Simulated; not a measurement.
Eu12+, configuration [Kr] 4d10 4f2 5s2 5p1 (not the ground configuration). Calculated with a radial shooting solver on a logarithmic mesh with Libxc functionals: scalar-relativistic Kohn-Sham, PBEsol, spin-polarised, spherical densities, finite nucleus; open shells are filled with parallel spins first (spin-orbit coupling, left out, can overturn this in heavy ions); Fermi nuclear charge, rms radius 5.1115 fm.

Radial electron density D(r) = 4 pi r^2 rho(r):

r (bohr)  D(r) (e/bohr)   spin D(r)
0.003055          21.65  -0.0000793
0.0035            26.06  -0.0000663
0.004009          31.10  -0.0000323
0.004593          36.78   0.0000372
0.005263          43.03    0.000164
0.006029          49.74    0.000383
0.006853          56.29    0.000718
0.007851          63.24     0.00128
0.008995          69.82     0.00216
0.01031           75.60     0.00350
0.01181           80.12     0.00550
0.01353           82.98     0.00842
0.0155            83.91      0.0125
0.01761           83.05      0.0179
0.02018           80.64      0.0253
0.02312           77.50      0.0348
0.02649           74.82      0.0462
0.03035           73.98      0.0589
0.03477           76.18      0.0717
0.03951           81.49      0.0816
0.04527           90.04      0.0872
0.05186           99.76      0.0843
0.05942           107.9      0.0707
0.06808           111.4      0.0474
0.07799           108.9      0.0202
0.08864           101.6     0.00177
0.1016            91.89     0.00534
0.1164            84.84      0.0475
0.1333            84.08       0.134
0.1527            89.44       0.258
0.175             96.18       0.401
0.1989            97.56       0.544
0.2278            89.30       0.730
0.261             72.25        1.01
0.2991            53.42        1.46
0.3426            40.98        2.09
0.3925            38.36        2.77
0.4497            42.08        3.28
0.5111            44.95        3.42
0.5856            42.49        3.19
0.6709            34.33        2.74
0.7686            24.15        2.35
0.8806            15.60        2.15
1.009             9.954        2.04
1.147             6.647        1.85
1.314             4.187        1.44
1.505             2.315       0.915
1.724             1.038       0.453
1.976            0.3589       0.171
2.263           0.09170      0.0480
2.572           0.01850      0.0106
2.947          0.002312     0.00144
3.377         0.0001868    0.000127

D(r) has 4 maxima, at r = 0.0155, 0.0692, 0.191, 0.519 bohr, and minima at 0.0296, 0.126, 0.380 bohr, inside which lie 1.94, 11.14, 29.10 electrons.

The calculation behind this took 0.21 s on one thread (processor not recorded).
